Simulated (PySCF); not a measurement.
Si(F)2(Cl)(Et) (C₂H₅ClF₂Si), SMILES CC[Si](F)(F)Cl. Heavy atoms are numbered as in [CH3:1][CH2:2][Si:3]([F:4])([F:5])[Cl:6]. Hydrogens are named by the atom that carries them.

Coordinates come from a r2SCAN-D4/def2-SVP optimisation. One conformer was computed; it need not be the lowest.

Method: PySCF with PBE/def2-TZVP.

ESP charges are fitted to the potential on shells at 1.4 to 2.0 van der Waals radii. Atomic charges (e), one atom of each kind:

| atom | meta-Löwdin | ESP fit | Löwdin | Mulliken | IAO |
|---|---|---|---|---|---|
| C1 (CH3) | -0.34 | -0.31 | -0.33 | -0.37 | -0.42 |
| C2 (CH2) | -0.48 | -0.12 | -0.40 | -0.30 | -0.60 |
| Si3 | 1.38 | 0.50 | -0.33 | ? | 1.53 |
| F4 | -0.47 | -0.21 | 0.04 | ? | -0.51 |
| Cl6 | -0.27 | -0.12 | 0.28 | ? | -0.30 |
| H on C1 | 0.12 | 0.09 | 0.13 | 0.13 | 0.15 |
| H on C2 | 0.14 | 0.08 | 0.16 | 0.13 | 0.17 |

Question: Complete the blanks. (An estimate is asked for; the answer gives what the named calculation found.)

Answer: 
- Si3, Mulliken: 0.75
- F4, Mulliken: -0.27
- Cl6, Mulliken: -0.20

Question: Give the Mayer and Wiberg (Löwdin basis) orders of the bonds. (An estimate is asked for; the answer gives what the named calculation found.)

Answer: 
```csv
bond,Mayer,Wiberg
C1–C2,0.99,1.31
C2–Si3,1.03,1.14
Si3–F4,1.16,1.73
Si3–F5,1.17,1.73
Si3–Cl6,1.19,1.84
```
